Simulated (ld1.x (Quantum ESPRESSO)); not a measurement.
# Plane-wave convergence, ultrasoft potential for oxygen (O)

```json
{"Element": "O (Z = 8)", "Generator": "ld1.x (Quantum ESPRESSO) 7.5", "Type": "ultrasoft", "Functional": "LDA (PZ)", "Relativity": "scalar-relativistic", "Frozen core": "[He]", "Valence charge": "6", "Reference configuration": "2s2 2p3.5 (charge +0.5)", "Partial waves": "2s (bound): rcut 0.65, rcutus 0.80 bohr; 2s channel at -0.55 Ry: rcut 0.65, rcutus 0.80 bohr; 2p (bound): rcut 1.45, rcutus 1.70 bohr; 2p channel at 0.7 Ry: rcut 1.45, rcutus 1.70 bohr", "Local potential": "all-electron potential smoothed inside 1.00 bohr (lloc = -2)", "Core correction": "a·sin(br)/r model core inside 0.40 bohr", "Augmentation charge": "PSQ, radius 0.45 bohr"}
```

The pseudo-atom Hamiltonian at the reference potential is diagonalised in spherical Bessel functions j_l(qr) that vanish at 20 bohr, with q² up to the cutoff. All-electron valence levels (Ry): 2s -2.2899, 2p -1.2076.

**Question.** How do the lowest levels (Ry) of each channel move with the cutoff, and are there ghosts?

**Answer.**

```tsv
cutoff (Ry)	s #1	s #2	p #1	d #1	d #2	f #1	Σ f·Δε (mRy)
8	-2.2175	-0.1866	-0.9846	-0.0092	0.0809	0.0432	925.7
15	-2.2714	-0.1914	-1.1808	-0.0092	0.0808	0.0432	131.2
25	-2.2738	-0.1916	-1.2066	-0.0092	0.0807	0.0432	36.1
45	-2.2864	-0.1925	-1.2076	-0.0092	0.0807	0.0432	7.3
60	-2.2893	-0.1927	-1.2076	-0.0092	0.0807	0.0432	1.3
90	-2.2896	-0.1927	-1.2076	-0.0092	0.0807	0.0432	0.7
400	-2.2899	-0.1928	-1.2076	-0.0092	0.0807	0.0432	0.0
```

Result: no extra level below or beside the all-electron valence levels (s, p, d, f tested); 10 mRy is reached at 45 Ry and 1 mRy at 70 Ry.

Cost: the run behind this took 1.1 s of wall time on one thread (processor not recorded).
